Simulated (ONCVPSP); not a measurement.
# Configuration tests for At (ONCV)

At (Z = 85), optimised norm-conserving Vanderbilt (ONCV), made with ONCVPSP 4.0.1 (LDA (Perdew-Wang 92), scalar-relativistic). Core [Xe], reference 4f14 5d10 6s2 6p5. Waves: 6s: rc 1.70 bohr, ncon 3, nbas 7, qcut 3.7 1/bohr, 2 projectors, debl 0.4 Ha; 6p: rc 1.85 bohr, ncon 4, nbas 7, qcut 4.9 1/bohr, 3 projectors, debl 3.2 Ha; 5d: rc 1.05 bohr, ncon 4, nbas 7, qcut 8.4 1/bohr, 3 projectors, debl 2.1 Ha; 4f: rc 0.40 bohr, ncon 4, nbas 9, qcut 26.5 1/bohr, local. Local part: the f channel. Core correction: Teter function, fcfact 2.25, rcfact 1.1.

In the s channel the program set the typed energies aside and used -0.723, 0.250 Ha.

Energies are relative to the spin-unpolarised reference configuration 4f14 5d10 6s2 6p5; without spin polarisation the order of configurations can differ from experiment.

```csv
valence configuration,charge,ΔE all-electron (eV),error AE − PS (meV)
4f14 5d10 6s2 6p4,+1,10.687,-5.1
4f14 5d10 6s2 6p3,+2,29.644,-13
4f14 5d9 6s2 6p6,0,34.709,-245
```

Question: What are ΔE and the potential's error for 4f14 5d10 6s2 6p2?

Answer: ΔE = 57.595 eV all-electron; the error (AE − PS) is -20 meV.

Levels in the configuration 4f14 5d10 6s2 6p4:

```
level  all-electron (eV)  pseudo (eV)
   4f           -203.906     -203.681
   5d            -48.717      -48.688
   6s            -28.184      -28.180
   6p            -14.693      -14.693
```

Note: ghosts flagged at negative energy: s at -8417.4 eV, s at -2408.1 eV, s at -261.6 eV, p at -1928.6 eV, p at -117.4 eV and 2 more; GHOST(+) flagged for p at 63.0 eV. A true bound ghost makes a file unfit for plane-wave use.

The ONCVPSP run behind this took 5.5 s on one thread (processor not recorded).
